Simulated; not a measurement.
Results of a calculation; reference values are marked as such.
All-electron atom: Ne III in [He] 2s1 2p5 (not the ground configuration).

Level of theory: Dirac Kohn-Sham, LDA (Slater exchange, Perdew-Zunger correlation), spin-unpolarised, spherical densities, point nucleus; open shells are shared between the two j in proportion to 2j + 1 (a radial shooting solver on a logarithmic mesh with Libxc functionals).

Energy parts (eV):
total: -3404.304
kinetic: 3400.677
electron-nucleus: -7914.961
Hartree: 1393.196
exchange-correlation: -283.216

Orbitals (lengths in bohr, moments of r in powers of bohr; r(90%) holds 90 % of the orbital's charge):
orbital	occ.	eigenvalue (eV)	r(90%)	<r>	small-component weight
1s1/2	2	-875.4909	0.284	0.1585	1.22e-03
2s1/2	1	-77.5434	1.32	0.8352	1.60e-04
2p1/2	1.66667	-54.7355	1.38	0.8148	1.44e-04
2p3/2	3.33333	-54.6014	1.38	0.8165	1.44e-04
3s1/2	0	-16.2421	4.08	2.737	2.88e-05
3p1/2	0	-12.0276	4.77	3.144	2.31e-05
3p3/2	0	-12.0135	4.77	3.147	2.31e-05

The highest occupied level is 2p3/2 at -54.601 eV. Summed over all electrons, <r^2> = 5.117 bohr^2, which gives a Langevin (diamagnetic) susceptibility term of -4.05 x 10^-6 cm^3/mol. The density falls to 0.001 e/bohr^3 at r = 2.41 bohr.

Time and hardware: the run behind this needed 0.05 s of wall time on one thread (processor not recorded).
